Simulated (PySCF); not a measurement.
# What the low excited states add to the polarisability

C5H7FN2.
SMILES: `C(CF)n1ccnc1`

Computed with PySCF, TDDFT CAM-B3LYP/def2-SVPD, vertical, gas phase, core orbitals frozen in the response. Isolated species at its GFN2-xTB geometry (one conformer only). Torsions of this conformer, `[F:1][CH2:2][CH2:3][n:4]1[cH:5][cH:6][n:7][cH:8]1`: F1–C2–C3–N4 -74°, C2–C3–N4–C5 76°.

Computed singlets:

```
state  E (eV)       f
   S1    6.36   0.096
   S2    6.62   0.039
   S3    6.63  0.0040
   S4    7.04  0.0033
   S5    7.17   0.035
   S6    7.59   0.050
   S7    7.62   0.021
   S8    7.70   0.014
```

Q: Build the mean polarisability up from these states and compare it with the full response value.

A: Each state adds f / ΔE² (ΔE in hartree, 27.2114 eV).

```
state  f/ΔE² (au)  running sum (au)  running share of α (%)
   S1        1.75              1.75                     2.5
   S2        0.65              2.41                     3.4
   S3        0.07              2.47                     3.5
   S4        0.05              2.52                     3.6
   S5        0.50              3.03                     4.3
   S6        0.64              3.67                     5.2
   S7        0.27              3.93                     5.6
   S8        0.18              4.12                     5.8
```

The full response gives 70.37 au (10.43 Å³), so 66.3 au comes from the higher roots of the same equations.

Q: By how much does the contribution of these states grow at 589.3 nm?

A: With ω = 0.0773 hartree each state's term in the mean polarisability goes from f / ΔE² to f / (ΔE² − ω²); the sum over all 8 states goes from 4.12 to 4.55 au, a rise of 0.44 au.

The largest single term belongs to S1, which also has the largest f.

The TDDFT CAM-B3LYP/def2-SVPD run behind this (15 atoms in its input) took 2.2 min of wall time on one thread (processor not recorded).
